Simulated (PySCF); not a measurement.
## Removing the step error of a finite difference

System: HAlClFO, singlet, geometry from GFN2-xTB (such geometries of metal compounds can be far from the true shape). Level: B3LYP/cc-pVDZ, polarisability run with PySCF. Sums are taken with unrounded values, so a last digit can differ.

Second differences of the energy in a field along z gave a polarisability along z of 34.875 bohr³ at step 0.005 and 35.002 bohr³ at step 0.02 (atomic units).

Problem. Extrapolate to zero step.

Solution. The leading error of a symmetric difference goes as h², so A(h) = A0 + c h². Then c = (35.002 - (34.875))/(0.02² - 0.005²) = 339 (atomic units) and A0 = 34.875 - c × 0.005² = 34.866 bohr³. The analytic value from the same program and level is 34.867 bohr³: the smaller step missed it by 0.008, the extrapolation by 0.000.
